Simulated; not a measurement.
Exchange energies: the exact (Fock) value of the Kohn-Sham orbitals and density-functional approximations, as 100 (|E| - |E exact|)/|E exact|, negative where the magnitude is too small. Species: V12+ [Ne] 3s1; Cm+ [Rn] 5f7 7s2; O4+ [He] 2s2; Mo+ [Kr] 4d5. Method: non-relativistic Kohn-Sham, LDA (Slater exchange, Perdew-Wang correlation), spin-polarised, spherical densities, point nucleus; computed with a radial shooting solver on a logarithmic mesh with Libxc functionals. Every spin shell is full or empty, so the densities are truly spherical. Functionals are evaluated on that one density, not self-consistently.

[
 {"functional": "exact (hartree)", "V12+": "-35.7451", "Cm+": "-462.086", "O4+": "-5.91928", "Mo+": "-119.612"},
 {"functional": "LDA", "V12+": "-8.10", "Cm+": "-3.50", "O4+": "-12.68", "Mo+": "-5.19"},
 {"functional": "B88", "V12+": "-0.13", "Cm+": "+0.06", "O4+": "-0.13", "Mo+": "+0.06"},
 {"functional": "PBE", "V12+": "-0.73", "Cm+": "-0.33", "O4+": "-0.92", "Mo+": "-0.41"},
 {"functional": "RPBE", "V12+": "-0.14", "Cm+": "-0.23", "O4+": "+0.60", "Mo+": "-0.19"},
 {"functional": "PW91", "V12+": "-0.31", "Cm+": "+0.05", "O4+": "-0.60", "Mo+": "+0.02"},
 {"functional": "PW86", "V12+": "+0.26", "Cm+": "-0.44", "O4+": "+0.76", "Mo+": "-0.07"},
 {"functional": "WC", "V12+": "-1.74", "Cm+": "-0.57", "O4+": "-2.97", "Mo+": "-0.90"},
 {"functional": "AM05", "V12+": "-7.03", "Cm+": "-3.33", "O4+": "-10.02", "Mo+": "-4.80"},
 {"functional": "B86b", "V12+": "-0.10", "Cm+": "-0.01", "O4+": "-0.07", "Mo+": "+0.04"},
 {"functional": "G96", "V12+": "+0.04", "Cm+": "+0.48", "O4+": "-0.10", "Mo+": "+0.35"},
 {"functional": "TPSS", "V12+": "+0.07", "Cm+": "-0.47", "O4+": "+0.53", "Mo+": "-0.19"},
 {"functional": "SCAN", "V12+": "+0.23", "Cm+": "+0.01", "O4+": "-0.36", "Mo+": "+0.22"},
 {"functional": "MS2", "V12+": "-0.07", "Cm+": "-0.67", "O4+": "+0.56", "Mo+": "-0.50"},
 {"functional": "TASK", "V12+": "-2.73", "Cm+": "-1.71", "O4+": "-2.99", "Mo+": "-2.33"}
]

Timing: 4 timed runs behind this took 0.12 to 0.48 s of wall time each, on one thread (processor not recorded).
